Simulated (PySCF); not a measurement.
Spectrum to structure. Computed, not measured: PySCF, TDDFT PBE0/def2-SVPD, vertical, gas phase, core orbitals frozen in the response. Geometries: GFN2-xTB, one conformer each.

```
state  E (eV)       f  main configurations (H = HOMO, L = LUMO)
   S1    3.81  0.0003                                 H→L (97%)
   S2    5.63   0.050                  H-1→L (71%), H-2→L (28%)
   S3    5.77  0.0001                               H-3→L (98%)
   S4    6.11   0.189                  H-2→L (70%), H-1→L (25%)
   S5    7.08   0.013                  H→L+1 (87%), H→L+2 (10%)
   S6    7.17  0.0001                  H→L+3 (77%), H-5→L (14%)
```

Orbital energies (eV): HOMO-3 -8.84, HOMO-2 -8.79, HOMO-1 -8.33, HOMO -7.72, LUMO -1.94, LUMO+1 0.50, LUMO+2 0.63.

Question: Which structure fits? All have the formula C5H7ClO.
A. `ClC1=CCCCO1`
B. `CC(C)C(Cl)=C=O`
C. `C=C(CCl)C(C)=O`
D. `C[C@@H]1C[C@@H]1C(=O)Cl`

Answer: C. Its S1 lies at 3.81 eV; the nearest of the others has S1 at 2.79 eV. S1 is HOMO→LUMO (97%). Löwdin shares by element: HOMO oxygen 58%, carbon 30% or more; LUMO carbon 62% or more, oxygen 23% (atoms not listed hold the other 16%). At the same level the other candidates give, for their lowest levels:
- `ClC1=CCCCO1`: 5.85 eV (f 0.011); 6.25 eV (f 0.040); 6.50 eV (f 0.119); 6.96 eV (f 0.045); 7.03 eV (f 0.009); T1 4.19 eV; HOMO -6.59, LUMO 0.34 eV
- `CC(C)C(Cl)=C=O`: 2.79 eV (f 0.000); 5.86 eV (f 0.001); 5.89 eV (f 0.004); 6.30 eV (f 0.001); 6.55 eV (f 0.001); T1 2.32 eV; HOMO -6.70, LUMO -1.94 eV
- `C[C@@H]1C[C@@H]1C(=O)Cl`: 5.18 eV (f 0.001); 6.16 eV (f 0.004); 6.70 eV (f 0.160); 6.91 eV (f 0.067); 7.06 eV (f 0.064); T1 4.68 eV; HOMO -8.43, LUMO -1.12 eV

The values belong to the conformer `[CH2:1]=[C:2]([CH2:3][Cl:4])[C:5]([CH3:6])=[O:7]`: C1–C2–C3–Cl4 0°, C1–C2–C5–C6 0°.
Triplets come from the Tamm–Dancoff approximation.

Run times: 4 timed runs behind this (TDDFT PBE0/def2-SVPD; inputs of 14 atoms) took 25 to 55 s of wall time each, on one thread of various Arm Neoverse and Intel Xeon processors. The hosts were shared with other jobs, which can slow a run.
